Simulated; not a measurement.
Results of a calculation; reference values are marked as such.
The table gives one normalised radial function P(r) = r R(r) of Bk4+ in [Rn] 5f7 (r in bohr). Code: a radial shooting solver on a logarithmic mesh with Libxc functionals. Model: scalar-relativistic Kohn-Sham, exchange-only B88, spin-polarised, spherical densities, point nucleus; open shells are filled with parallel spins first (spin-orbit coupling, left out, can overturn this in heavy ions).

r	P
0.002343	0.0003
0.003667	0.0011
0.005786	0.0036
0.009129	0.0114
0.01429	0.0340
0.02254	0.0956
0.03528	0.2294
0.05567	0.4381
0.08783	0.5235
0.1375	0.0933
0.2169	-0.6686
0.3422	-0.3773
0.5356	0.9571
0.8451	1.2175
1.323	0.4530
2.087	0.0523
3.293	0.0013
5.153	0.0000

Which n and l does it have? It may be an empty orbital.

Answer. n = 5, l = 2: the number of nodes gives n - l - 1 = 2, the rise at small r (about r^(l+1), flatter next to the nucleus through relativity) gives l, and the extent must fit the shell. The curve is that of 5d down; the table hardly tells the two spins apart. 5d down: eigenvalue -163.16 eV, 2 radial nodes at r = 0.145, 0.391 bohr, <r> = 0.784 bohr, 90 % of the charge inside 1.14 bohr.

Time and hardware: the calculation behind this took 0.41 s (wall time) on one thread (processor not recorded).
